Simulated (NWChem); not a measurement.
|  | SMILES | formula | geometry optimised at |
|---|---|---|---|
| A | C1CCCCCCC1 | C8H16 | PBE0/def2-SVP |
| B | [Br][Cs] | CsBr | PBE0-D3(BJ)/def2-TZVP |
| C | O=C[SiH](F)F | CH2F2OSi | PBE-D3(BJ)/def2-SVP |
| D | CC(C)(C)Cl | C4H9Cl | PBE0/def2-SVP |

### Question
Rank by dipole moment, lowest first, as NWChem gives it at M05-2X/def2-SVP; def2 core potentials past Kr. Flexible species stand in one conformer each, which need not be the lowest.

### Answer
A (0.07 D), C (0.41 D), D (2.09 D), B (10.93 D)
